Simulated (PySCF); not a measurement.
C2H5, charge +1, singlet, geometry from GFN2-xTB (a state made from the parent by changing its charge). Base run: B3LYP/cc-pVDZ in PySCF.

Geometry (Å):
```xyz
7

C      0.7315    -0.1138    -0.0050
C     -0.6307     0.1420    -0.0002
H      1.4743     0.6744    -0.1039
H      1.1206    -1.1245     0.0909
H     -1.1118    -0.3677     0.8663
H     -0.9397     1.1811    -0.1009
H     -1.1483    -0.5324    -0.7210
```
Charge +1, spin multiplicity 1.
All else is at PySCF's defaults.
Base energy -78.85439 Eh.

The base run was repeated with changes; each row names its change, and settings that it needs were set with it.

```csv
change,ΔE vs base (µEh),SCF cycles,outcome
base,0.0,9,converged
solver = newton,0.0,-,converged
DIIS = EDIIS,-,50,not converged
diis_space = 4,0.0,9,converged
level_shift = 0.5 (with mf.max_cycle = 100),0.0,13,converged
conv_tol = 1e-4,0.5,5,converged
level_shift = 1.0 (with mf.max_cycle = 100),0.0,25,converged
init_guess = vsap,0.0,9,converged
conv_tol = 1e-11,0.0,10,converged
solver = newton; init_guess = 1e,0.0,-,converged
diis_space = 2,0.0,17,converged
diis = off; damp = 0.6 (with mf.diis_start_cycle = 200; with mf.max_cycle = 150),0.0,18,converged
damp = 0.5; diis_start_cycle = 5,0.0,9,converged
```
